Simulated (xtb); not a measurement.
Someone meant to run xtb 6.7.1 with GFN2-xTB on H$_{3}$O$_{2}$, charge +1, singlet, geometry from GFN2-xTB, atoms displaced at random by about 0.06 Å a coordinate.

Input for xtb:
```
$ xtb mol.xyz --gfn 2 --chrg 1 --uhf 0 --hess --json

# file mol.xyz
5

O      0.10648190     0.56167594    -0.22816262
O     -0.10288367    -0.57883631     0.39202297
H      1.02897897     0.78537092    -0.02562206
H     -0.37377289    -1.28875733    -0.36481274
H     -0.41246887     1.30274020     0.17942183
```

It wrote (shortened):

```
   ID    Z sym.   atoms
    1    8 O      1, 2
    2    1 H      3-5

           -------------------------------------------------
          |                Calculation Setup                |
           -------------------------------------------------

           -------------------------------------------------
          |                 G F N 2 - x T B                 |
           -------------------------------------------------

          ...................................................
          :                      SETUP                      :
          :.................................................:
          :  # basis functions                  11          :
          :  # atomic orbitals                  11          :
          :  # shells                            7          :
          :  # electrons                        14          :
          :  max. iterations                   250          :
          :  Hamiltonian                  GFN2-xTB          :
          :  restarted?                      false          :
          :  GBSA solvation                  false          :
          :  PC potential                    false          :
          :  electronic temp.          300.0000000     K    :
          :  accuracy                    1.0000000          :
          :  -> integral cutoff          0.2500000E+02      :
          :  -> integral neglect         0.1000000E-07      :
          :  -> SCF convergence          0.1000000E-05 Eh   :
          :  -> wf. convergence          0.1000000E-03 e    :
          :  Broyden damping             0.4000000          :
          :  net charge                          1          :
          :  unpaired electrons                  0          :
          ...................................................

 iter      E             dE          RMSdq      gap      omega  full diag
   1     -9.0574995 -0.905750E+01  0.551E+00   10.83       0.0  T
   2     -9.0715455 -0.140460E-01  0.312E+00   10.27       1.0  T
   3     -9.0732500 -0.170446E-02  0.898E-01    9.91       1.0  T
   4     -9.0735634 -0.313398E-03  0.171E-01   10.07       1.0  T
   5     -9.0735843 -0.208916E-04  0.833E-02   10.08       1.0  T
   6     -9.0735909 -0.660085E-05  0.280E-02   10.11       1.6  T
   7     -9.0735920 -0.108445E-05  0.838E-03   10.10       5.3  T
   8     -9.0735920 -0.815730E-07  0.169E-03   10.10      26.4  T
   9     -9.0735920 -0.141846E-09  0.994E-04   10.10      45.0  T
[...]
         :: total energy              -9.036973304020 Eh    ::
[...]
          :  imag. cutoff                  -20.0000000 cm⁻¹ :
          :.................................................:

    mode    ω/cm⁻¹     T·S(HO)/kcal·mol⁻¹    T·S(FR)/kcal·mol⁻¹   T·S(vib)
   ------------------------------------------------------------------------
   ------------------------------------------------------------------------

   temp. (K)  partition function   enthalpy   heat capacity  entropy
                                   cal/mol     cal/K/mol   cal/K/mol   J/K/mol
 298.15  VIB   1.06                  135.874      1.977      0.568
         ROT  0.221E+04              888.752      2.981     18.287
         INT  0.234E+04             1024.626      4.958     18.855
         TR   0.201E+27             1481.254      4.968     36.574
         TOT                        2505.8804     9.9260    55.4295   231.9170

       T/K    H(0)-H(T)+PV         H(T)/Eh          T*S/Eh         G(T)/Eh
   ------------------------------------------------------------------------
    298.15    0.399337E-02    0.392412E-01    0.263363E-01    0.129048E-01
   ------------------------------------------------------------------------

         :::::::::::::::::::::::::::::::::::::::::::::::::::::
         ::                  THERMODYNAMIC                  ::
         :::::::::::::::::::::::::::::::::::::::::::::::::::::
         :: total free energy          -9.024068483911 Eh   ::
         ::.................................................::
         :: total energy               -9.036973304022 Eh   ::
         :: zero point energy           0.035247785420 Eh   ::
         :: G(RRHO) w/o ZPVE           -0.022342965309 Eh   ::
         :: G(RRHO) contrib.            0.012904820111 Eh   ::
         :::::::::::::::::::::::::::::::::::::::::::::::::::::

           -------------------------------------------------
          | TOTAL ENERGY               -9.036973304022 Eh   |
          | TOTAL ENTHALPY             -8.997732144063 Eh   |
          | TOTAL FREE ENERGY          -9.024068483911 Eh   |
          | GRADIENT NORM               0.130069575815 Eh/α |
          | HOMO-LUMO GAP              10.100113671914 eV   |
           -------------------------------------------------
########################################################################
[WARNING] Runtime exception occurred
-1- hessian_numhess: Hessian on incompletely optimized geometry!
########################################################################

normal termination of xtb
```

Task: Diagnose this run.

Result: --hess was run on a geometry that wasn't optimised. The run ends without an error, but with the wrong result: -9.03697 Eh against -9.05020 Eh for the correct input (8.30 kcal/mol). Signs: gap 10.10 eV in place of 7.62 eV; gradient norm 0.130 Eh/bohr in place of 0.001 Eh/bohr. Mend: use --ohess.
```diff
-$ xtb mol.xyz --gfn 2 --chrg 1 --uhf 0 --hess --json
+$ xtb mol.xyz --gfn 2 --chrg 1 --uhf 0 --ohess --json
```
